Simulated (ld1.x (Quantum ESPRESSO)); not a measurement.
**Building the PAW potential for Ag (Z = 47) (PW91, fully relativistic).**

* Element: Ag
* Generator: ld1.x (Quantum ESPRESSO) 7.5
* Type: PAW
* Functional: PW91
* Relativity: fully relativistic
* Frozen core: [Ar] 3d10
* Valence charge: 19
* Reference configuration: 4s2 4p6 4d10 5s1 5p0
* Partial waves: 4s (bound): rcut 0.45, rcutus 0.50 bohr; 5s (bound): rcut 0.45, rcutus 0.50 bohr; 4p (bound): rcut 1.45, rcutus 1.60 bohr; 5p (bound, empty): rcut 1.45, rcutus 1.60 bohr; 4d (bound): rcut 1.30, rcutus 1.80 bohr; 4d channel at 4.3 Ry: rcut 1.30, rcutus 1.80 bohr; 4f channel at -0.05 Ry: rcut 1.35, rcutus 1.85 bohr; 4f channel at 1.55 Ry: rcut 1.35, rcutus 1.85 bohr
* Local potential: all-electron potential smoothed inside 0.40 bohr (lloc = -1)
* Core correction: Bessel-smoothed model core inside 0.35 bohr
* Augmentation charge: BESSEL, radius 0.40 bohr

Open shells are filled in proportion to 2j + 1 (rel_dist='average').

All-electron outer shells of the reference configuration (PW91, scalar-relativistic, ld1.x):

```
shell  level (eV)  outermost node (bohr)  outermost maximum (bohr)
   3p     -557.66                   0.15                      0.32
   3d     -358.67                      –                      0.27
   4s      -95.12                   0.44                      0.82
   4p      -58.63                   0.44                      0.87
   4d       -7.50                   0.43                      1.04
   5s       -4.46                   1.11                      2.49
   5p       -0.79                   1.25                      3.86
```

Is a potential produced?

No. ld1.x (Quantum ESPRESSO) 7.5 stopped with "compute_chi: chi too large beyond r_c": the function χ = (ε − T − V_loc)φ does not vanish beyond the cutoff radius.

The run behind this lasted 0.12 s of wall time on one thread (processor not recorded).
